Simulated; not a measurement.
A set of 12 reactions (ligand exchange), with CCSD(T)/CBS values in kJ/mol:

```csv
reaction,ΔE
`[AlH2][NH][SiH2][SiH3]` + `OBO` → `OBO[SiH2][SiH3]` + `[NH2][AlH2]`,-32.6
`C[N](C)[Ti]([F])([N](C)C)[N](C)C` + `C[SeH]` → `C[Se][Ti]([F])([N](C)C)[N](C)C` + `CNC`,-35.6
`BC[SiH](F)Cl` + `BCS` → `BCS[SiH](F)Cl` + `BC`,-68.1
`N[SiH2][GeH3]` + `O[SiH2]O` → `O[SiH2][O][GeH3]` + `N[SiH3]`,-21.3
`[SiH3][O][In]([SH])[O][SiH3]` + `[OH][Mg][Cl]` → `[SiH3][O][Mg][Cl]` + `[OH][In]([SH])[O][SiH3]`,-19.8
`CCCBN` + H₂Se → `NB[SeH]` + `CCC`,-71.1
`O=C[SeH]` + PH₃ → `P[SeH]` + `C=O`,-17.5
`BN([SiH3])[SiH2]Cl` + `CC(O)F` → `BOC(C)F` + `[SiH3]N[SiH2]Cl`,-14.8
`NB(F)F` + HBr → `FB(F)Br` + NH₃,47.8
`[NH2][GaH][NH2]` + `CC(O)F` → `CC(F)[O][GaH][NH2]` + NH₃,-26.7
`N[SiH2][GeH3]` + H₂S → `S[SiH2][GeH3]` + NH₃,-18.3
`N[Si](N)(O)F` + HBr → `N[Si](O)(F)Br` + NH₃,-23.0
```

Isolated molecules relaxed with PBE0-D4/def2-TZVP; ΔE leaves out vibrations. CBS: MP2 limit from def2 TZ/QZ plus the TZ coupled-cluster correction, frozen cores. This one scheme is used for every species. Functionals use def2-TZVPP. B3LYP here is the variant with VWN-RPA as its local correlation; programs differ in this. Elements past krypton have def2 core potentials. For Br, Ga, Ge, In, Mg, Se, Ti outer-core shells are correlated without core-valence functions, which leaves a few kJ/mol of doubt a bond. Scalar relativity is left out up to krypton. Each species was taken in one conformer, which may not be the lowest. Close contacts that the SMILES don't draw, and that count in the energies: S···B 2.11 Å in `BCS[SiH](F)Cl`.

(1) Give the mean, mean absolute and largest difference (level minus CCSD(T)/CBS, kJ/mol) for: PBE0-D4, B3LYP-D4, ωB97M-V, B2PLYP, PBE, B3LYP, SCS-MP2/def2-TZVPP, CCSD/def2-TZVPP, CCSD(T)/def2-TZVPP, HF/def2-QZVPP, MP2/def2-QZVPP, SCS-MP2/def2-QZVPP, MP2/CBS(def2), CCSD/CBS(def2). (An estimate is asked.)

The largest T1 diagnostic in the set is 0.022, for `C[N](C)[Ti]([F])([N](C)C)[N](C)C` (customary mark 0.02).

CCSD(T)/CBS is a level of theory with its own doubt, and the functionals carry their triple-zeta basis error, so these figures describe this set and don't rank the functionals.

Results:

(1) The calculation gave: 
```csv
level,mean,mean absolute,largest
PBE0-D4,0.5,4.0,12.1
B3LYP-D4,1.5,3.3,9.1
ωB97M-V,1.4,2.2,4.5
B2PLYP,0.1,4.1,8.2
PBE,0.4,6.5,18.3
B3LYP,1.8,5.0,12.6
SCS-MP2/def2-TZVPP,-1.1,3.6,-15.4
CCSD/def2-TZVPP,2.2,4.2,12.0
CCSD(T)/def2-TZVPP,1.1,2.8,5.8
HF/def2-QZVPP,1.3,12.4,45.4
MP2/def2-QZVPP,-2.7,3.6,-9.5
SCS-MP2/def2-QZVPP,-1.7,2.9,-13.6
MP2/CBS(def2),-3.1,3.9,-11.0
CCSD/CBS(def2),1.1,2.6,9.3
```

Wall times of runs on species here (2 to 29 atoms): PBE0-D4/def2-TZVPP single point (42 runs), 0.25 to 10 s each on 2 to 11 threads, plus one NVIDIA H100 GPU for 4 of the runs; wB97M-V/def2-TZVPP single point (42 runs), 0.7 to 31 s each on 2 to 11 threads, plus one NVIDIA H100 GPU for 4 of the runs; MP2/def2-QZVPP single point (30 runs), 4.9 to 53 s each on 2 to 11 threads, plus one NVIDIA H100 GPU for 4 of the runs; PBE0-D4/def2-TZVP vibrational analysis (35 runs), 2.9 s to 4.4 min each on 2 to 4 threads, plus one NVIDIA H100 GPU for one of the runs. They ran on various AMD EPYC, Arm Neoverse and Intel Xeon processors (where recorded). Some hosts and some GPUs were shared, and the program was a development build.
